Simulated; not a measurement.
Reaction (redistribution): `[GeH3][SeH]` + `C[SiH](N)[AlH][Cl]` → `[Cl][AlH][GeH3]` + `C[SiH](N)[SeH]`

Computed with an electronic-structure code on PBE0-D4/def2-TZVP structures; ΔE is electronic, products minus reactants. CBS: MP2 limit from def2 TZ/QZ plus the TZ coupled-cluster correction, frozen cores. Functionals use def2-TZVPP. For Ge, Se outer-core shells are correlated without core-valence functions, which leaves a few kJ/mol of doubt a bond. Scalar relativity is left out up to krypton. Each species was taken in one conformer, which may not be the lowest.

```tsv
level	ΔE (kJ/mol)
ωB97X-V	-49.3
PBE	-47.3
PBE0	-49.1
CCSD/def2-TZVPP	-51.1
CCSD(T)/def2-TZVPP	-51.1
HF/def2-QZVPP	-46.6
MP2/CBS(def2)	-60.3
CCSD/CBS(def2)	-56.0
```

Question: What does CCSD(T)/CBS give? (Estimate.)

Answer: Computed: -56.0 kJ/mol. The listed levels differ from it by 6.7, 8.7, 6.9, 4.9, 4.9, 9.4, -4.3, 0.0 kJ/mol.

Largest T1 diagnostic among the species: 0.011.

In def2-TZVPP, CCSD(T) changes the Hartree–Fock value by −4.6 kJ/mol (the triples alone add −0.0 kJ/mol) and MP2 changes it by −9.0 kJ/mol.

CCSD(T)/CBS has its own doubt, a few kJ/mol and more with outer-core shells, so smaller differences from it don't rank the levels.

Wall-clock times of runs on species here (6 to 12 atoms): PBE0-D4/def2-TZVPP single point (4 runs), 1.9 to 4.2 s each; CCSD(T)/def2-TZVPP single point (4 runs), 26 s to 3.2 min each. They ran on 2 to 4 threads of various Arm Neoverse processors (where recorded). Some hosts were shared with other jobs. The program was a development build.
